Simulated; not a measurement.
# One elementary step

Start structure (CH9AlAsN, singlet), relaxed at PBE0-D4/def2-TZVP:

Al1  (-0.654, 0.693, 0.364)
H2  (-2.007, 0.922, -0.437)
C3  (1.094, 1.329, -0.226)
N4  (-0.819, -0.032, 1.976)
H5  (-0.835, -1.016, -2.170)
As6  (-0.165, -2.275, -1.639)
H7  (1.195, 1.292, -1.314)
H8  (1.912, 0.745, 0.206)
H9  (1.246, 2.371, 0.075)
H10  (-0.062, -0.217, 2.613)
H11  (-1.693, -0.326, 2.382)
H12  (-0.419, -1.868, -0.188)
H13  (1.207, -1.618, -1.643)
(Å)

The step: CH₆AlN ([CH3][AlH][NH2]) + AsH₃ → CH₇AlAsN ([CH3][Al]([NH2])[AsH2]) + H₂; bonds formed: Al1–As6, H2–H5; bonds broken: Al1–H2, H5–As6. Basis: def2-TZVPP and def2-QZVPP; cores frozen in the correlated methods. Filled d shells of the heavier atoms are correlated. The def2 sets are not built for correlating such inner shells, so the correlated values are less sure here. Extrapolation: Hartree–Fock as exp(−7.88 √X), correlation as X^−2.97. Energies below are by CCSD(T) at an estimated basis limit (MP2 extrapolated from triple and quadruple zeta, plus CCSD(T) − MP2 in triple zeta).

**Question.** What are the electronic barrier and the energy of the step, from the start structure to the end structure? (To be estimated.)

**Answer.** Computed: Barrier 24.83 kcal/mol; step energy -9.37 kcal/mol (downhill); reverse barrier, their difference, 34.20 kcal/mol. Barrier and step energy count from the start structure, the reverse barrier from the end structure.

The saddle point: One imaginary mode of 1000i cm⁻¹.
```csv
pair,start (Å),saddle (Å),end (Å)
Al1–As6,3.61,2.75,2.44
H2–H5,2.85,1.08,0.75
Al1–H2,1.59,1.72,2.78
H5–As6,1.52,1.91,3.74
```

Zero-point energy (harmonic, PBE0-D4): ZPE is 57.09 kcal/mol at the start and 56.23 kcal/mol at the saddle, so the barrier goes from 24.83 to 23.97 kcal/mol.

No T1 diagnostic of these runs exceeds 0.012.

Labels in which every atom is bracketed show which atoms are joined, not bond orders.

For scale, one of the runs: CCSD(T)/def2-TZVPP, 278 basis functions, launched by `dft run in.yaml --threads 8 --pin off --events-out ev --progress --plain --max-ram 19148MiB`. Hardware: 8 CPU threads of an AMD EPYC 7B13, shared host. Wall time 100 s; peak host memory 7.7 GiB.
